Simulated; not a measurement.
The numbers below are computed, except where a source is named.
Bk XIII, configuration [Hg] 5f3 6p2. Level of theory: Dirac Kohn-Sham, PBE, spin-unpolarised, spherical densities, finite nucleus; open shells fill j = l - 1/2 first; Fermi nuclear charge, rms radius 5.82 fm (estimated from 0.836 A^(1/3) + 0.57 fm) (a radial shooting solver on a logarithmic mesh with Libxc functionals).

X-ray form factor f0, the Fourier transform of the density (f0(0) = 85):

sin(theta)/lambda (1/angstrom)  f0 (electrons)
0.05                                    84.557
0.1                                     83.262
0.15                                    81.214
0.2                                     78.558
0.25                                    75.467
0.3                                     72.114
0.4                                     65.232
0.5                                     58.802
0.6                                     53.201
0.8                                     44.409
1                                       37.891
1.25                                    31.606
1.5                                     26.581
2                                       19.327

Run time: the run behind this took 0.19 s of wall time on one thread (processor not recorded).
